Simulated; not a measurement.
Results of a calculation; reference values are marked as such.
Species: the neptunium ion Np49+. Configuration: [Kr] 4d8. Code: a radial shooting solver on a logarithmic mesh with Libxc functionals. Model: scalar-relativistic Kohn-Sham, PBEsol, spin-polarised, spherical densities, finite nucleus; open shells are filled with parallel spins first (spin-orbit coupling, left out, can overturn this in heavy ions); Fermi nuclear charge, rms radius 5.7436 fm.

Normalised radial functions P(r) = r R(r), r in bohr:

```
   r/bohr * 4s up, o 4s down, + 4d up (the largest magnitude, 2.18, reaches the edge; | marks zero, & curves that meet)
0.0005383                             +  &
0.0006843                             +  &
0.0008699                             +   &
 0.001106                             +   &
 0.001395                             +    &
 0.001773                             +     &
 0.002254                             +     &
 0.002865                             +      &
 0.003642                             +       &
  0.00463                             +       &
 0.005886                             +       &
 0.007483                             +      &
 0.009437                             +     &
    0.012                             |+ &
  0.01525                             &+
  0.01939                         &   | +
  0.02465                     &       |  +
  0.03133                  &          |    +
  0.03983                  &          |       +
  0.05063                      &      |          +
  0.06386                             &             +
  0.08118                             |         &     +
   0.1032                             |              + &
   0.1312                             |       +     &
   0.1668                          +  &
    0.212            &+               |
   0.2695  & +                        |
   0.3426     &                       |
   0.4321             + &             |
   0.5493                      + &    |
   0.6983                           +&|
   0.8877                             &
```

4s up: eigenvalue -3554.2 eV, 3 radial nodes at r = 0.0152, 0.0631, 0.168 bohr, <r> = 0.295 bohr, 90 % of the charge inside 0.418 bohr. 4s down: eigenvalue -3548.0 eV, 3 radial nodes at r = 0.0152, 0.0631, 0.168 bohr, <r> = 0.295 bohr, 90 % of the charge inside 0.418 bohr. 4d up: eigenvalue -2816.9 eV, 1 radial node at r = 0.158 bohr, <r> = 0.310 bohr, 90 % of the charge inside 0.451 bohr.

Cost: the run behind this took 0.17 s of wall time on one thread (processor not recorded).
